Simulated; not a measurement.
Reactions of BFH3NSe, SMILES `NB(F)[SeH]`.

Isolated molecules relaxed with PBE0-D4/def2-TZVP; ΔE leaves out vibrations. CCSD(T)/CBS adds triple-zeta CCSD(T) − MP2 to the extrapolated MP2 energy (def2 sets, frozen cores). This one scheme is used for every species, atoms too. Functionals use def2-TZVPP. No spin–orbit coupling; open shells (•) take unrestricted orbitals. Spin–orbit coupling would lower the free atoms: a little for B, F; clearly for Se. Bonds to Br, Ge, Se are less sure, by a few kJ/mol each and by 10 to 20 or more in all where they break to atoms, as the def2 sets lack core-valence functions. Scalar relativity is left out up to krypton. Each species was taken in one conformer, which may not be the lowest.

| reaction | r2SCAN-D4 (kJ/mol) | MP2/CBS(def2) (kJ/mol) | ωB97X-V (kJ/mol) |
| --- | --- | --- | --- |
| `NB(F)[SeH]` + HBr → `NB(F)Br` + H₂Se | -25 | -24 | -25 |
| `NB(F)[SeH]` → B• + F• + 3 H• + N• + Se• | 2619 | 2672 | 2613 |
| `NB(F)[SeH]` + H₂ → `NB[SeH]` + H–F | 111 | 98 | 105 |
| `NB(F)[SeH]` + `[OH][GeH3]` → `NB(F)[O][GeH3]` + H₂Se | -78 | -72 | -81 |
| `NB(F)[SeH]` + `[SeH][SiH2][SeH]` → `[SeH][SiH]([SeH])[SeH]` + `NBF` | -16 | -26 | -16 |
| `NB(F)[SeH]` + CH₄ → `CB(F)[SeH]` + NH₃ | 106 | 105 | 106 |
| `NB(F)[SeH]` + H₂O → `NB(O)[SeH]` + H–F | 31 | 23 | 29 |
| `NB(F)[SeH]` + CH₃OH → `NB([SeH])CO` + H–F | 129 | 114 | 127 |
| `NB(F)[SeH]` + CH₃OH → `OC[SeH]` + `NBF` | 83 | 86 | 82 |
| `NB(F)[SeH]` + NH₃ → `NB(N)F` + H₂Se | -37 | -31 | -40 |

(1) Give the CCSD(T)/CBS values in the same order. (An estimate is asked.)

Largest T1 diagnostic: 0.014, for B•.

## Answers

(1) The calculation gave: -24, 2605, 97, -78, -21, 103, 26, 117, 84, -35 kJ/mol.

Wall times of runs on species here (2 to 11 atoms): PBE0-D4/def2-TZVPP single point (21 runs), 0.05 to 8 s each; PBE0-D4/def2-TZVP vibrational analysis (18 runs), 0.15 to 98 s each. They ran on 2 to 4 threads of various AMD EPYC, Arm Neoverse and Intel Xeon processors (where recorded). Some hosts were shared with other jobs. The program was a development build.
